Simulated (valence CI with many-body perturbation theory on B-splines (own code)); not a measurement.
Hs87+ in brief

Computed by relativistic CI+MBPT: three valence electrons over a frozen Dirac-Fock core [Ar], a basis of 7 s, 7 p, 8 d, 6 f, 4 g, 1 h functions for each j, with the one-electron correlation potential Σ1, the two-electron term Σ2, the three-electron term Σ3, Breit, model QED; selected CI, second order for the rest, scaled by the run's own slope (own B-spline code, finite nucleus).

No measured spectrum was set against this ion. As an estimate, large intervals hold to a few tenths of a per cent, small ones and those within an open d or f shell to about a per cent. Excitations out of the core, of the other parity, are not computed and may begin above about 389 eV (a cautious bound); beyond it only levels of the ground parity were kept, without lifetimes. Only levels of the ground parity were solved; by the run's estimate the other parity begins above the list, which can be wrong where configurations are misplaced.

Levels are named by their leading jj configuration (3d3/2^4 stands for four electrons in 3d with j = 3/2), which in mixed levels can hold well under half, so a name can repeat and another be missing.

Rates and lifetimes use the calculated energies. Strong lines usually hold to 10 to 20 %, long lifetimes can be off by a factor of two.

Q: What is the ground level?

A: (3d3/2^3) J=3/2, composition 44 % 3d³ ²D + 36 % 3d³ ⁴F + 13 % 3d³ ²P, g = 0.752.

Q: How well does LS coupling describe the low levels?

A: Among the lowest 7 levels the leading LS term, summed over configurations, holds 53 % on average. For single configurations the figures are 53 % in LS and 100 % in jj coupling. Terms mix most in the J = 3/2 level at 31.415 Ry, where the leading one holds 38 %.

Q: What is the ionisation energy?

A: 13127 eV; NIST lists 13130 ± 250 eV (theoretical).

The calculation behind this took 12 s (wall time) on one thread of Intel Xeon at 2.3 GHz. The host was shared with other jobs, which can slow a run.
